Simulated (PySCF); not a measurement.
C7H5N.
SMILES: `N#C[C@]12C=C[C@H]1C=C2`

Computed with TDDFT PBE0/def2-SVPD, vertical, gas phase, core orbitals frozen in the response (PySCF 2.14.0, density-fitted response routines). Isolated species at its GFN2-xTB geometry, gas phase.

**Question.** List the vertical singlet excitations with oscillator strengths and describe the spectrum.

**Answer.** 

```
state  E (eV)  E (hartree)       f  |μ| (D)  symmetry  main configurations (H = HOMO, L = LUMO)
   S1    5.39       0.1982  0.0000     0.02         –                                 H→L (97%)
   S2    5.70       0.2095  0.0088     0.64        A′                               H-1→L (92%)
   S3    6.59       0.2421  0.0069     0.53        A″                               H-2→L (92%)
   S4    6.72       0.2470  0.0029     0.34        A′                  H-3→L (51%), H→L+1 (46%)
   S5    6.81       0.2501  0.0014     0.23         –                H→L+2 (51%), H-1→L+1 (43%)
   S6    6.84       0.2515  0.0019     0.27         –                H-1→L+1 (47%), H→L+2 (46%)
```

Triplets, Tamm–Dancoff:

| state | E (eV) | λ (nm) | main configurations (H = HOMO, L = LUMO) |
| --- | --- | --- | --- |
| T1 | 3.83 | 323.4 | H→L (86%) |
| T2 | 4.21 | 294.6 | H-1→L (55%), H→L+1 (29%) |

The lowest singlet comes at 230 nm (520 kJ/mol) in the ultraviolet; it is dark (f under 0.0005); its leading configuration is HOMO→LUMO (97%). The strongest level in the table is S2 at 5.70 eV (218 nm, f = 0.0088). Löwdin shares by element: HOMO carbon 87% or more; LUMO carbon 70% or more (atoms not listed hold the other 30%). The listed states span 1.45 eV, and the widest gap between neighbours is 0.89 eV (S2 to S3). The oscillator strengths of these states sum to 0.022; summed over the whole spectrum of an exact calculation they would give the number of electrons, 54 (Thomas–Reiche–Kuhn). Weighted by f, the mean energy of these states is 6.28 eV. Symmetry labels in Cs follow from the direction of the transition dipole and are given only for states with f of 0.002 or more. Singlets were solved by full linear response, triplets in the Tamm–Dancoff approximation.

Time and hardware: the TDDFT PBE0/def2-SVPD run behind this (13 atoms in its input) took 49 s of wall time on one thread of Arm Neoverse N1, with a peak memory of 0.83 GiB. The host was shared, so the time is rough.
